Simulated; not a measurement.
C5H13N2, doublet, at a GFN2-xTB geometry; SVWN5/cc-pVDZ.

The input:
Input:
```yaml
crystal:
  periodic: [false, false, false]
  atoms:
    - {symbol: C, position_ang: [2.92398644, -0.43238739, -0.89064364]}
    - {symbol: N, position_ang: [2.27463194, 0.23795920, 0.16509093]}
    - {symbol: C, position_ang: [0.98067623, 0.69919784, -0.08152281]}
    - {symbol: C, position_ang: [-0.09038718, -0.39270895, 0.28600927]}
    - {symbol: N, position_ang: [-1.41256827, 0.11631037, 0.05886480]}
    - {symbol: C, position_ang: [-2.00284117, 0.74995391, 1.21343791]}
    - {symbol: C, position_ang: [-2.31519468, -0.77866005, -0.62545253]}
    - {symbol: H, position_ang: [2.50551232, -0.22502090, -1.88812367]}
    - {symbol: H, position_ang: [3.98425468, -0.16586221, -0.87097200]}
    - {symbol: H, position_ang: [2.87874557, -1.51804546, -0.71881391]}
    - {symbol: H, position_ang: [0.79087956, 1.56119846, 0.56516970]}
    - {symbol: H, position_ang: [0.79490376, 0.97520959, -1.13400529]}
    - {symbol: H, position_ang: [0.09465706, -1.25807695, -0.35262892]}
    - {symbol: H, position_ang: [0.08019679, -0.68416167, 1.32927538]}
    - {symbol: H, position_ang: [-2.90797180, 1.27563460, 0.91103219]}
    - {symbol: H, position_ang: [-1.30159007, 1.47416138, 1.62305723]}
    - {symbol: H, position_ang: [-2.26283227, 0.02907097, 2.00379258]}
    - {symbol: H, position_ang: [-2.59291744, -1.65350491, -0.01760097]}
    - {symbol: H, position_ang: [-1.85118813, -1.12718194, -1.54667086]}
    - {symbol: H, position_ang: [-3.22453357, -0.23568032, -0.88217077]}
basis:
  gaussian:
    orbitals: cc-pVDZ
hamiltonian:
  xc: {name: SVWN5}
magnetization: {spin_polarized: true, initial_magnetization: 1}
```

Output, abridged:

```
Functional definition: SVWN5
2050 factors; their error is unknown
mean field evaluation 1: about -8281.9646 eV, gradient 5.8e1 eV
mean field evaluation 2: about -8256.8601 eV, gradient 8.9e1 eV
mean field evaluation 4: about -8299.1656 eV, gradient 7.8e0 eV
mean field evaluation 8: about -8299.4199 eV, gradient 2.4e-1 eV
mean field evaluation 16: about -8299.3463 eV, gradient 2.2e-3 eV
mean field -8299.34628802 eV, -304.9953505859 hartree, gradient 4.5e-5 eV, S^2 0.751950; 1 other end points of the search recorded, 0 dependent functions left out
reference -8299.34632507 eV, -304.9953519472 hartree; 29, 28 occupied and 134, 135 virtual orbitals, 2050 factors
Total energy: -8299.34632507 eV, -304.9953519472 hartree
```
